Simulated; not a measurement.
Polarisabilities and homonuclear dispersion coefficients (atomic units). Method: scalar-relativistic Kohn-Sham, exchange-only LDA, spin-polarised, spherical densities, finite nucleus; open shells are filled with parallel spins first (spin-orbit coupling, left out, can overturn this in heavy ions); Fermi nuclear charge, rms radius of each element as measured or else 0.836 A^(1/3) + 0.57 fm; computed with a radial shooting solver on a logarithmic mesh with Libxc functionals. Response by self-consistent Sternheimer equations with the Hartree and adiabatic exchange-only LDA kernel, the relativistic mass of each level held fixed and spin-orbit coupling left out. For heavy and open-shell atoms this level of theory can miss by tens of per cent. "Uncoupled" leaves out the induced potential. Quadrupole and octupole values are given only where no p, d or f shell is open.

| species | configuration | alpha1 (bohr^3) | alpha1, uncoupled | alpha2 (bohr^5) | alpha3 (bohr^7) | C6 | C8 | recommended alpha1 |
|---|---|---|---|---|---|---|---|---|
| Ne | [Ne] | 3.267 | 3.757 | 10.98 | 80.27 | 8.006 | 130.5 | 2.6611 +/- 3e-05 |
| At2+ | [Hg] 6p3 | 16.42 | 26.56 | - | - | 136.9 | - | - |
| F | [He] 2s2 2p5 | 4.563 | 5.337 | - | - | 12.48 | - | 3.74 +/- 0.08 |
| O2+ | [He] 2s2 2p2 | 1.795 | 2.551 | - | - | 2.416 | - | - |
| Ru+ | [Kr] 4d7 | 17.98 | 28.20 | - | - | 115.8 | - | - |
| Zn | [Ar] 3d10 4s2 | 39.14 | 70.61 | 357.3 | 6209 | 285.9 | 14330 | 38.67 +/- 0.3 |
| He | [He] | 1.765 | 1.946 | 4.087 | 23.06 | 2.027 | 24.80 | 1.38375 +/- 2e-05 |

Recommended values: Schwerdtfeger and Nagle, table of static dipole polarisabilities (2023 update), measured or computed.

Cost: 7 timed runs behind this needed 0.08 to 1.9 s of wall time each (median 0.27 s), on one thread (processor not recorded).
